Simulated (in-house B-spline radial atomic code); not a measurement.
## Removing one electron from U⁹⁰⁺

Closed shell 1s2. Computed with a B-spline radial code for spherical atoms: Koopmans values of Dirac-Hartree-Fock plus a diagonal self-energy, in second order or with its direct term screened (direct RPA, with the hole-particle interaction, or full time-dependent Hartree-Fock), linearised in energy; no-pair Dirac-Coulomb Hamiltonian, finite nucleus. Shifts add to the Koopmans value (the ΔSCF shift is orbital relaxation alone); the final value takes TDHF screening with Breit and QED.

Command:
```bash
python run_mb.py task.json out
```
Settings (nuclear radius in fm, box in bohr, cutoff in hartree):
```
basis_form          2
Z                   92
core_configuration  1s2
rms_radius          5.8571
mass_number         238
speed_of_light      137.036
box_radius          1.695
lmax                7
intervals           54
virtual_cutoff      33856.0
```

Cost of the run: 0.5 s on 1 thread of Arm Neoverse V1, with other jobs on the host.

Energies in eV:

```csv
subshell,Koopmans,ΔSCF shift,second order,direct RPA,hole-particle,TDHF,Breit + QED,final
1s1/2,130155.91,-2.491,?,?,?,?,?,?
```

What does the self-energy do to 1s1/2?

It shifts the removal energy by -1.026 eV in second order, -0.987 with direct RPA, -1.029 with the hole-particle term and -1.038 with TDHF screening (quasi-particle weight 1.000); Breit and QED add -591.619 eV. The final value is 129563.25 eV, against 129569.9 ± 0.7 eV (NIST, tabulated theory). Recoil and two-electron QED terms are left out.
